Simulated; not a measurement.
Species: Li2+. Configuration: 1s0.5 2p0.5 (fractional occupations, a model configuration). Method: scalar-relativistic Kohn-Sham, r2SCAN, spin-polarised, spherical densities, finite nucleus; open shells are filled with parallel spins first; meta-GGA in the generalised Kohn-Sham scheme; Fermi nuclear charge, rms radius 2.444 fm; computed with a radial shooting solver on a logarithmic mesh with Libxc functionals.

Unscreened Slater integrals over Kohn-Sham orbitals (hartree). They are taken over the spin-up orbitals.

\begin{tabular}{lr}
integral & value \\ \hline
F0(2p,2p) & 0.48970 \\
F2(2p,2p) & 0.23514 \\
F0(2p,1s) & 0.66320 \\
G1(2p,1s) & 0.11502 \\
F0(1s,1s) & 1.9173 \\
\end{tabular}

Derived for the open shells (J is the average intra-shell exchange parameter used in DFT+U). 2p: J = F2/5 = 0.04703 hartree.

The calculation behind this took 0.05 s (wall time) on one thread (processor not recorded).
